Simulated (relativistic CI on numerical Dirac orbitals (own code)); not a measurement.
Method of calculation: Dirac-Coulomb-Breit CI, separate exchange-only KLI orbitals for each configuration, QED by a radiative potential, unscaled Slater integrals (own radial code, finite nucleus).

Configuration list (outside the closed core [Ne]): 3s, 3p, 3d, 4s, 4p, 4d, 4f, 5s, 5p, 5d, 5f, 5g, 6s, 6p, 6d, 7s, 7p. Levels of other configurations are missing.

At this charge energies of transitions that change n are usually good to better than 1 %, and those within a shell (Δn = 0) to a few per cent.

Outline of the computed level scheme of Md XCI. Lowest level of each configuration: 3s ²S1/2 at 0.0 eV; 3p ²P°1/2 at 268.1 eV; 3d ²D3/2 at 2286.8 eV; 4s ²S1/2 at 7147.1 eV; 4p ²P°1/2 at 7255.8 eV; 4d ²D3/2 at 8072.4 eV; 4f ²F°5/2 at 8273.6 eV; 5s ²S1/2 at 10287.3 eV; 5p ²P°1/2 at 10341.1 eV.

Some strong electric-dipole decays among the lowest 15 levels: 4f ²F°7/2 → 3d ²D5/2 (9.6e+14 s⁻¹); 4f ²F°5/2 → 3d ²D3/2 (9.5e+14 s⁻¹); 4d ²D5/2 → 3p ²P°3/2 (4.7e+14 s⁻¹); 4p ²P°1/2 → 3s ²S1/2 (3.1e+14 s⁻¹); 4d ²D3/2 → 3p ²P°1/2 (3.1e+14 s⁻¹); 4s ²S1/2 → 3p ²P°3/2 (2.8e+14 s⁻¹); 5p ²P°1/2 → 3s ²S1/2 (1.6e+14 s⁻¹); 5s ²S1/2 → 3p ²P°3/2 (1.2e+14 s⁻¹).

The calculation behind this took 1.2 s on one thread (processor not recorded).
